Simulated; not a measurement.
Saddle point of CH4O2Zn, closed shell (CH₄O₂Zn ([CH3][O][Zn][OH]) → ZnH₂O ([OH][ZnH]) + CH₂O ([CH2][O]); bonds formed: Zn1–H4; bonds broken: Zn1–O2, C3–H4), PBE0-D4/def2-TZVP structure:

Zn1  (0.080, -0.117, 0.874)
O2  (0.531, -0.432, -1.119)
C3  (-0.392, 0.431, -1.250)
H4  (-1.000, 0.928, 0.218)
O5  (0.824, -0.891, 2.297)
H6  (-1.401, 0.125, -1.564)
H7  (-0.147, 1.475, -1.500)
H8  (1.505, -1.519, 2.043)
(Å)

Energies are electronic, without zero-point energy. Barriers and step energies count from the start structure reached by relaxing down the imaginary mode; all methods use the PBE0-D4 structures, on which another method's saddle can fall below an end. Basis: def2-TZVPP, with def2-QZVPP for the basis limit; cores frozen in the correlated methods. The 3s and 3p shells of Cu and Zn are frozen; filled d shells are correlated. B3LYP uses VWN-RPA correlation. Extrapolation: Hartree–Fock as exp(−7.88 √X), correlation as X^−2.97.

```csv
method,barrier (eV),step energy (eV)
SPW92,1.601,1.137
PBE-D4,1.608,0.931
BLYP-D4,1.678,0.795
r2SCAN-D4,1.616,0.968
B97M-V,1.649,0.854
PBE0-D4,1.704,1.005
B3LYP-D4,?,0.871
r2SCAN0-D4,?,1.017
BHLYP-D4,1.842,0.933
CAM-B3LYP-D4,1.838,0.936
wB97X-V,?,0.953
wB97M-V,1.743,0.873
B2PLYP,1.804,0.928
PBE-QIDH,1.803,1.074
RPA on PBE,1.706,0.838
HF,1.879,0.771
MP2,1.886,1.039
CCSD,1.839,0.928
CCSD(T),1.767,0.909
```

Problem. Fill in the withheld barriers. (To be estimated.)

Solution. The calculation gives: r2SCAN0-D4 1.697; B3LYP-D4 1.752; wB97X-V 1.798 eV. Each is the energy of the saddle less that of the start structure, by the same method.

For comparison, the barrier by CCSD(T) at an estimated basis limit (MP2 extrapolated from triple and quadruple zeta, plus CCSD(T) − MP2 in triple zeta) is 1.789 eV.

The T1 diagnostic stays at or below 0.019.

Such eliminations are a main way in which metal alkyl precursors decompose in metal-organic vapour deposition.

Labels in which every atom is bracketed show which atoms are joined, not bond orders.

For scale, one of the runs: CCSD(T)/def2-TZVPP, 213 basis functions, launched by `dft run in.yaml --threads 4 --pin off --events-out ev --progress --plain --max-ram 9574MiB`. Hardware: 4 CPU threads of a Oxide Virtual Turin-like, shared host. Wall time 68 s; peak host memory 3.2 GiB.
